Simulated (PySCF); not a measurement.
**Telling isomers of C6H8O apart by NMR**

Theoretical values (PySCF): coordinates at the GFN2-xTB level, PBE0/pcSseg-1 with gauge-including orbitals. Averaged over atoms made equivalent by symmetry, fast rotation or ring inversion, non-relativistic, a single conformation, isolated molecule.

Shifts are taken against calculated references (same method and geometry level): ¹H and ¹³C against TMS. Where no couplings were computed, multiplicities follow the n + 1 count of equivalent neighbours, and m marks all less simple cases (inequivalent or close neighbours, rings, F or P nearby). Shifts are as computed. Against solution values, carbons near 30 ppm lie about +3 ppm off and those near 130 ppm about +5 ppm (rms about the fit 2.1 ppm; single classes can miss by 10 ppm). Of 1328 compounds with measured shifts, 309 miss one by over three times the rms of a fit or turn the order of signals round; such compounds aren't used in these exercises. Signals without a measured value on file couldn't be tested in this way; 1H shifts scatter by 0.2 ppm about their fit, and single ones miss by 0.5 ppm. OH and NH positions are gas-phase values without hydrogen bonding to other molecules.

(1) Tabulate the signals of `C=CC(C=C)C=O`, `C=CC1=C(CO)C1` and their relative energies.

(2) What is the quickest way to tell C=CC(C=C)C=O from C=CC1=C(CO)C1?

## Answers

(1) 
| SMILES | carbon types | δC | δH | E rel. (kcal/mol) |
| --- | --- | --- | --- | --- |
| C=CC(C=C)C=O | 4×CH 2×CH2 | 205.9, 145.6, 121.9, 72.5 | 10.30 (d, 1H), 6.29 (m, 2H), 5.41 (m, 2H), 5.36 (m, 2H), 3.73 (m, 1H) | 0.0 |
| C=CC1=C(CO)C1 | 2×C 1×CH 3×CH2 | 130.9, 130.6, 125.9, 114.6, 62.6, 7.9 | 7.02 (m, 1H), 5.95 (m, 1H), 5.84 (m, 1H), 5.17 (s, 2H), 1.08 (s, 2H), 0.71 (br s, 1H) | 29.4 |

Energies are electronic energies at PBE0/pcSseg-1 on these geometries, without zero-point or thermal terms, each for the one conformer computed, which needn't be the lowest.

(2) Count the carbon signals: 4 against 6. The first has an aldehyde carbonyl carbon (CH) at 205.9 ppm, the second a fully substituted alkene carbon (C) at 125.9 ppm. Their most deshielded carbons lie at 205.9 and 130.9 ppm. In the proton spectra the most deshielded non-exchanging signals are 10.30 (d, 1H) and 7.02 (m, 1H).

Of two timed runs behind this (PBE0/pcSseg-1 NMR shielding; inputs of 15 atoms), the shorter took 25 s of wall time and the longer 26 s, on one thread of Arm Neoverse N1 or Arm Neoverse V1. The hosts were shared, so the times are rough.
